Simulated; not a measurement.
`FB(F)[SiH3]` and `COB(F)F` differ in one atom or group.

PBE0-D4/def2-TZVP geometries, multiplicity 1. Each molecule was computed in one conformer, which needn't be the lowest.

```json
{"property": "HOMO–LUMO gap (ωB97M-V/def2-TZVPP) / eV", "`FB(F)[SiH3]`": "12.17"}
{"property": "size of the dipole moment (ωB97M-V/def2-TZVPP) / D", "`FB(F)[SiH3]`": "0.92"}
{"property": "size of the dipole moment (PBE/def2-TZVPP) / D", "`FB(F)[SiH3]`": "0.80"}
{"property": "HOMO energy (PBE0/def2-TZVPP) / eV", "`FB(F)[SiH3]`": "-9.13"}
{"property": "HOMO–LUMO gap (PBE0/def2-TZVPP) / eV", "`FB(F)[SiH3]`": "7.97"}
{"property": "HOMO–LUMO gap (B3LYP/def2-TZVPP) / eV", "`FB(F)[SiH3]`": "7.54"}
```

Q: Give the same properties after the change, and the shifts. (Estimate.)

A: Computed: 
```tsv
property	`COB(F)F`	shift
HOMO–LUMO gap (ωB97M-V/def2-TZVPP) / eV	13.84	1.67
size of the dipole moment (ωB97M-V/def2-TZVPP) / D	2.34	1.42
size of the dipole moment (PBE/def2-TZVPP) / D	2.27	1.47
HOMO energy (PBE0/def2-TZVPP) / eV	-9.43	-0.30
HOMO–LUMO gap (PBE0/def2-TZVPP) / eV	10.19	2.22
HOMO–LUMO gap (B3LYP/def2-TZVPP) / eV	9.58	2.04
```

With PBE0 the HOMO falls by 0.30 eV and the LUMO rises by 1.92 eV, so the gap widens by about 2.22 eV. PBE moves the HOMO by -0.05 eV and ωB97M-V by -0.51 eV. Dipoles are sizes alone; their direction can turn.

B3LYP here is the variant with VWN-RPA as its local correlation; programs differ in this.

Positive LUMOs are unbound, so they and the gaps depend on the basis.

Wall times of runs on species here (7 to 8 atoms): PBE0-D4/def2-TZVPP single point (2 runs), 2.1 to 2.8 s each; B97M-V/def2-TZVPP single point (2 runs), 6.5 to 10 s each; wB97M-V/def2-TZVPP single point (2 runs), 7.5 to 11 s each; PBE0-D4/def2-TZVP relaxation (2 runs), 15 to 45 s each; PBE0-D4/def2-TZVP vibrational analysis (2 runs), 59 s to 1.9 min each. They ran on 2 to 4 threads of Arm Neoverse N1 (where recorded). Some hosts were shared, so the times are rough. The program was a development build.
